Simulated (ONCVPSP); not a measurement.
## Before and after: ONCV potential for Cm (Z = 96)

Cm, optimised norm-conserving Vanderbilt (ONCV), made with ONCVPSP 4.0.1 (PBE, scalar-relativistic). Core [Xe] 4f14 5d10, reference 5f7 6s2 6p6 6d1 7s1.5 (charge +0.5). Waves: 6s+7s: rc 2.15 bohr, ncon 4, nbas 7, qcut 5.4 1/bohr, 2 projectors; 6p: rc 2.10 bohr, ncon 4, nbas 8, qcut 8 1/bohr, 2 projectors, debl 1.8 Ha; 6d: rc 4.00 bohr, ncon 4, nbas 9, qcut 4 1/bohr, 1 projector; 5f: rc 1.10 bohr, ncon 3, nbas 6, qcut 11.8 1/bohr, 1 projector. Local part: polynomial inside 1.00 bohr (lpopt 5, dvloc0 -1 Ha). Core correction: Teter function fitted to the true core (icmod 2), fcfact 0.7.

Change: all radii but the core radius scaled by about 1.19 (s 2.56, p 2.50, d 4.76, f 1.32 bohr); local potential polynomial inside 1.20 bohr (lpopt 5, dvloc0 -1 Ha).

Cutoffs: the cutoffs (Ha) at which the residual kinetic energy of the hardest occupied pseudo-wave falls to 1 and 0.1 mHa per electron; they do not see the model core or the augmentation charge, which bear on the density cutoff. Errors are all-electron minus pseudo energies relative to the spin-unpolarised reference configuration.

**Question.** Predict the effect on cutoff, ghosts and configuration errors.

**Answer.** The potential gets softer (63 Ha and 88 Ha → 56 Ha and 62 Ha); the bound ghosts move from d, p, s to s; the lowest positive-energy flag moves from none to p at 1.0 eV; of the 4 tests that both files solve, the error grows in 3 and shrinks in 1 by more than 15 % and 0.3 meV (median size 9.2 → 15.4 meV). A larger radius leaves more room for a smooth pseudo-wave, so fewer plane waves are needed.

| quantity | base | changed |
| --- | --- | --- |
| cutoff, loose | 63 Ha | 56 Ha |
| cutoff, tight | 88 Ha | 62 Ha |
| loose cutoff by channel | s 11 Ha, p 18 Ha, d 4.8 Ha, f 63 Ha | s 8.6 Ha, p 18 Ha, d 4.3 Ha, f 56 Ha |
| bound ghosts | s, p, d | s |
| GHOST(+) flags under 300 eV | none | p at 1.0 eV, d at 11.3 eV |
| error for 5f7 6s2 6p6 6d1 7s2, meV [ΔE -2.90 eV] | +1.5 | +1.0 |
| error for 5f7 6s2 6p6 6d1 7s1, meV [ΔE 4.24 eV] | -2.9 | -3.8 |
| error for 5f7 6s2 6p6 6d1 7s0, meV [ΔE 17.07 eV] | -16 | -27 |
| error for 5f7 6s2 6p5 6d1 7s2, meV [ΔE 27.69 eV] | -71 | -86 |
| rms error of d²Exc/dni dnj with the model core, mHa | 0.93 | 1.43 |

 A true bound ghost makes a file unfit for plane-wave use even where its test errors are small: the radial tests pick states by their node count and pass the ghost by.

Timing: of two timed runs behind this, the shorter needed 4.2 s of wall time and the longer 4.7 s, on one thread (processor not recorded).
